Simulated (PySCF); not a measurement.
ClCu, charge +1, doublet, geometry from GFN2-xTB (such geometries of metal compounds can be far from the true shape) (the multiplicity is a formal guess); HF/def2-SVP in PySCF.

A correct input:

The PySCF input:
```python
from pyscf import gto, scf

mol = gto.M(
    atom='''
Cu   -0.000000   -0.000000   -0.800048
Cl    0.000000    0.000000    1.364787
''',
    basis='def2-svp',
    charge=1,
    spin=1,
    verbose=4,
)

mf = scf.UHF(mol)
mf.kernel()
```

It converges to -2097.75747 Eh.

Edit:
```diff
     charge=1,
-    spin=1,
 )
```

Q: What happens when this is run?

A: spin was left out for an open shell. The program stops before any SCF cycle: `RuntimeError: Electron number 45 and spin 0 are not consistent`.

Edit:
```diff
     atom='''
-Cu   -0.000000   -0.000000   -0.800048
-Cl    0.000000    0.000000    1.364787
+Cu   -0.00000000   -0.00000000   -0.80004762
+Cu   -0.00000000   -0.00000000   -0.80004762
+Cl    0.00000000    0.00000000    1.36478711
 ''',
```

Q: Predict the outcome of the edited job.

A: The line of atom 1 was pasted twice. The program stops before any SCF cycle: `RuntimeError: Electron number 74 and spin 1 are not consistent`.

Edit:
```diff
     charge=1,
-    spin=1,
+    spin=2,
 )
```

Q: What happens when this is run?

A: spin was given the multiplicity 2S+1, but PySCF reads 2S. The program stops before any SCF cycle: `RuntimeError: Electron number 45 and spin 2 are not consistent`.

Edit:
```diff
 mf = scf.UHF(mol)
+mf.max_cycle = 2
 mf.kernel()
```

Q: What happens when this is run?

A: max_cycle is too small for the SCF. The run doesn't converge: `SCF not converged.`.
